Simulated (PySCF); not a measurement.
Geometry (Å), X unknown:
```tsv
atom	x	y	z
X1	-0.59	-0.13	-0.59
O2	-0.43	0.11	1.71
H3	-0.60	-0.68	2.25
H4	-0.84	0.88	2.13
Cl5	-0.34	-0.37	-2.92
O6	1.71	0.14	-0.45
H7	2.08	0.96	-0.80
H8	2.28	-0.60	-0.70
Cl9	-2.92	-0.36	-0.34
Cl10	-0.37	2.27	-0.36
Cl11	0.12	-2.32	0.11
```

Total charge 0, multiplicity 1, PBE0-D3(BJ)/def2-SVP geometry.

GIAO shieldings of the other atoms, PBE0, x2c-TZVPall-2c with free s on X and pcSseg-1 elsewhere, two-component X2C with screened spin–orbit coupling, gas phase (PySCF).

```json
{"atoms": "Cl5/Cl9", "spin-free (ppm)": "500.8", "with spin–orbit (ppm)": "532.7"}
{"atoms": "Cl10/Cl11", "spin-free (ppm)": "623.6", "with spin–orbit (ppm)": "656.8"}
{"atoms": "O2/O6", "spin-free (ppm)": "269.3", "with spin–orbit (ppm)": "273.8"}
{"atoms": "H3/H4/H7/H8", "spin-free (ppm)": "28.00", "with spin–orbit (ppm)": "28.08"}
```

The difference holds spin–orbit coupling and the nuclei's own spin-dependent field terms, which count from fluorine on.

Q: What is X, and roughly what is its own shielding with spin–orbit coupling?

A: X is hafnium (Hf); σ = 7144 ppm at X1. The compound is cis-Hf(H2O)2Cl4, Cl4H4HfO2.

Time and hardware: of two timed runs behind this (inputs of 11 atoms), the shorter took 3.7 min of wall time and the longer 16 min, on one thread of Arm Neoverse V1. The hosts were shared with other jobs.
